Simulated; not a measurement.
Computed with an electronic-structure code on PBE0-D4/def2-TZVP structures; ΔE is electronic, products minus reactants. CCSD(T)/CBS adds triple-zeta CCSD(T) − MP2 to the extrapolated MP2 energy (def2 sets, frozen cores). This one scheme is used for every species. DFT in def2-TZVPP. Elements past krypton have def2 core potentials. For Ga, Sn outer-core shells are correlated without core-valence functions, which leaves a few kJ/mol of doubt a bond. Scalar relativity is left out up to krypton. Each species was taken in one conformer, which may not be the lowest. Close contacts that the SMILES don't draw, and that count in the energies: Ga···O 2.20 Å in `O[Si](O)(O)[O][GaH2]`.

`[GaH2][SnH3]` + `O[Si](O)(O)O` → `O[Si](O)(O)[O][GaH2]` + `[SnH4]`  (cleavage of the Ga–Sn bond)

```
         level  ΔE (kJ/mol)  difference from CCSD(T)/CBS
       PBE0-D4        -33.7                          6.4
      BHLYP-D4        -40.6                         -0.5
       ωB97M-V        -45.1                         -5.0
        B2PLYP        -41.1                         -1.0
           PBE        -28.3                         11.8
          PBE0        -30.2                          9.9
       LC-ωPBE        -44.8                         -4.7
MP2/def2-TZVPP        -51.2                        -11.1
MP2/def2-QZVPP        -44.8                         -4.7
CCSD/CBS(def2)        -36.6                          3.5
   CCSD(T)/CBS        -40.1                            0
```

Largest T1 diagnostic among the species: 0.014.

At CCSD(T), def2-SVP lies −29.5 kJ/mol from the extrapolated value and def2-TZVPP −11.3 kJ/mol. Leaving LDA and LC-ωPBE aside and taking each functional with its dispersion term where it has one, the values, not all of them listed here, spread over 24.4 kJ/mol, from B97M-V to PBE-D4. LDA lies −15.7 kJ/mol from PBE without D4. The D4 term adds −6.5 kJ/mol with B3LYP and −3.5 kJ/mol with PBE0; it sums over pairs of atoms, weighted by their polarisabilities, and B3LYP, whose exchange is more repulsive, gets the larger term.

B3LYP here is the variant with VWN-RPA as its local correlation; programs differ in this.

CCSD(T)/CBS has its own doubt, a few kJ/mol and more with outer-core shells, so smaller differences from it don't rank the levels.

Wall times of runs on species here (5 to 11 atoms): LC-wPBE/def2-TZVPP single point (4 runs), 0.85 to 6 s each on 2 threads, plus one NVIDIA H100 GPU for one of the runs; CCSD(T)/def2-SVP single point (4 runs), 0.6 to 9 s each on 2 threads, plus one NVIDIA H100 GPU for one of the runs; MP2/def2-QZVPP single point (2 runs), 7.5 to 13 s each on 2 threads, plus one NVIDIA H100 GPU for one of the runs; PBE0-D4/def2-TZVP vibrational analysis (4 runs), 22 s to 4.1 min each on 2 threads, plus one NVIDIA H100 GPU for one of the runs. They ran on AMD EPYC 7R13 or Arm Neoverse V2 (where recorded). Some hosts and some GPUs were shared, and the program was a development build.
